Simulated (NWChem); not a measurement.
```json
[
 {"": "A", "SMILES": "F[Se]Br", "formula": "SeBrF", "geometry optimised at": "PBE0/def2-SVP"},
 {"": "B", "SMILES": "[CH3][Cd][I]", "formula": "CH3CdI", "geometry optimised at": "PBE0/def2-SVP"},
 {"": "C", "SMILES": "CC[SiH](O)F", "formula": "C2H7FOSi", "geometry optimised at": "PBE0/def2-SVP"},
 {"": "D", "SMILES": "F[SiH](O)C=C", "formula": "C2H5FOSi", "geometry optimised at": "B3LYP/6-31G* (spherical d)"}
]
```

**Question.** Rank by dipole moment, lowest first, as NWChem gives it at MN15/def2-SVP; def2 core potentials past Kr. Flexible species stand in one conformer each, which need not be the lowest.

**Answer.** A (1.59 D), D (2.30 D), B (2.65 D), C (3.14 D)
